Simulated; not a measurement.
Species: Hs11+. Configuration: [Rn] 5f11 (the NIST ground configuration).

Calculated with a radial shooting solver on a logarithmic mesh with Libxc functionals: scalar-relativistic Kohn-Sham, LDA (Slater exchange, VWN5 correlation), spin-polarised, spherical densities, finite nucleus; open shells are filled with parallel spins first (spin-orbit coupling, left out, can overturn this in heavy ions); Fermi nuclear charge, rms radius 5.97 fm (estimated from 0.836 A^(1/3) + 0.57 fm).

Energy parts (eV):
total: -1155690.40
kinetic: 1483917.60
electron-nucleus: -3021272.93
Hartree: 398234.50
exchange-correlation: -16569.57

Orbitals (lengths in bohr, moments of r in powers of bohr; r(max) is where P^2 peaks):
| orbital | occ. | eigenvalue (eV) | r(max) | <r> |
|---|---|---|---|---|
| 1s up | 1 | -174191.8 | 0.005810 | 0.01052 |
| 1s down | 1 | -174191.8 | 0.005810 | 0.01052 |
| 2s up | 1 | -34985.74 | 0.03685 | 0.04411 |
| 2s down | 1 | -34985.69 | 0.03685 | 0.04411 |
| 2p up | 3 | -27016.09 | 0.03348 | 0.04360 |
| 2p down | 3 | -27016.03 | 0.03348 | 0.04360 |
| 3s up | 1 | -9417.399 | 0.1060 | 0.1147 |
| 3s down | 1 | -9416.663 | 0.1060 | 0.1147 |
| 3p up | 3 | -7278.629 | 0.1133 | 0.1232 |
| 3p down | 3 | -7277.832 | 0.1133 | 0.1232 |
| 3d up | 5 | -5873.689 | 0.09359 | 0.1133 |
| 3d down | 5 | -5873.024 | 0.09359 | 0.1133 |
| 4s up | 1 | -2765.338 | 0.2348 | 0.2450 |
| 4s down | 1 | -2764.792 | 0.2349 | 0.2450 |
| 4p up | 3 | -2071.583 | 0.2598 | 0.2721 |
| 4p down | 3 | -2071.076 | 0.2598 | 0.2720 |
| 4d up | 5 | -1536.697 | 0.2624 | 0.2808 |
| 4d down | 5 | -1536.135 | 0.2624 | 0.2807 |
| 4f up | 7 | -1024.894 | 0.2216 | 0.2677 |
| 4f down | 7 | -1024.128 | 0.2217 | 0.2676 |
| 5s up | 1 | -828.1075 | 0.4699 | 0.4859 |
| 5s down | 1 | -826.1026 | 0.4697 | 0.4856 |
| 5p up | 3 | -597.8286 | 0.5334 | 0.5568 |
| 5p down | 3 | -595.4599 | 0.5330 | 0.5565 |
| 5d up | 5 | -404.6998 | 0.5873 | 0.6280 |
| 5d down | 5 | -402.2139 | 0.5869 | 0.6279 |
| 5f up | 7 | -224.8153 | 0.6556 | 0.7484 |
| 5f down | 4 | -222.4493 | 0.6556 | 0.7502 |
| 6s up | 1 | -278.0962 | 0.9290 | 0.9729 |
| 6s down | 1 | -276.3630 | 0.9303 | 0.9755 |
| 6p up | 3 | -210.9179 | 1.096 | 1.153 |
| 6p down | 3 | -209.7130 | 1.098 | 1.158 |
| 6d up | 0 | -152.1247 | 1.312 | 1.392 |
| 6d down | 0 | -151.3882 | 1.317 | 1.398 |
| 7s up | 0 | -132.9394 | 1.779 | 1.798 |
| 7s down | 0 | -132.5351 | 1.784 | 1.802 |

The highest occupied level is 6p down at -209.71 eV. Spin moment in Bohr magnetons: 3. The spin density at the nucleus is -27.51 e/bohr^3 (1s -0.02, 2s -9.48, 3s -38.40, 4s 26.17, 5s -94.91, 6s 89.13). For comparison, the ionisation energy in NIST's Atomic Spectra Database is 227 eV (theoretical). In exact Kohn-Sham theory the highest level is minus the ionisation energy, but local and semilocal functionals leave it too shallow, through self-interaction and a potential that decays too fast; potentials with the right tail come closer.

Run time: the run behind this took 0.35 s (wall time) on one thread (processor not recorded).
